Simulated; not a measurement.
H4Si2, SMILES `[SiH][SiH3]` (charge 0, multiplicity 1).

Cartesian coordinates (Å):
```xyz
6

Si     1.7375     0.4621    -0.5544
Si    -0.5525     0.1889     0.0360
H      2.0156    -0.8697     0.1385
H     -1.4183     1.3660    -0.2485
H     -0.7582    -0.2094     1.4581
H     -1.0241    -0.9379    -0.8298
```
Charge 0, multiplicity 1.

Problem. Give the natural occupations of the active orbitals, the CASSCF energy and the corrected energy for frozen-core SC-NEVPT2@CASSCF(2e,2o)/cc-pVTZ // PBE0-D3(BJ)/def2-TZVP run with an electronic-structure code.

Solution. 
```
Property                   Result
-------------------  ------------
natural occupations    1.91, 0.09
CASSCF energy        -580.1622 Ha
corrected energy     -580.3740 Ha
```
